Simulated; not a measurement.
The sulfur ion S+, 15 electrons, occupied as [Ne] 3s1 3p3 3d1 (not the ground configuration). Method: scalar-relativistic Kohn-Sham, PBEsol, spin-unpolarised, spherical densities, finite nucleus; Fermi nuclear charge, rms radius 3.2611 fm; computed with a radial shooting solver on a logarithmic mesh with Libxc functionals.

Unscreened Slater integrals over Kohn-Sham orbitals (cm^-1).

\begin{tabular}{lr}
integral & value \\ \hline
F0(3d,3d) & 68778 \\
F2(3d,3d) & 31865 \\
F4(3d,3d) & 19845 \\
F0(3d,3p) & 83025 \\
F2(3d,3p) & 36956 \\
G1(3d,3p) & 45435 \\
G3(3d,3p) & 26773 \\
F0(3d,3s) & 86226 \\
G2(3d,3s) & 31776 \\
F0(3d,2p) & 97216 \\
F2(3d,2p) & 9960.8 \\
G1(3d,2p) & 5101.8 \\
G3(3d,2p) & 2852.9 \\
F0(3p,3p) & 108670 \\
F2(3p,3p) & 54898 \\
F0(3p,3s) & 115330 \\
G1(3p,3s) & 76361 \\
F0(3p,2p) & 148200 \\
F2(3p,2p) & 25037 \\
G0(3p,2p) & 10075 \\
G2(3p,2p) & 10023 \\
F0(3s,3s) & 123390 \\
F0(3s,2p) & 164090 \\
G1(3s,2p) & 12288 \\
F0(2p,2p) & 456010 \\
F2(2p,2p) & 210920 \\
\end{tabular}

Derived for the open shells (J is the average intra-shell exchange parameter used in DFT+U). 3p: J = F2/5 = 10980 cm^-1. 3d: Racah B = F2/49 - 5 F4/441 = 425.3 cm^-1, C = 35 F4/441 = 1575 cm^-1, C/B = 3.70, F4/F2 = 0.623, J = (F2 + F4)/14 = 3694 cm^-1.

Cost: the run behind this took 0.09 s of wall time on one thread (processor not recorded).
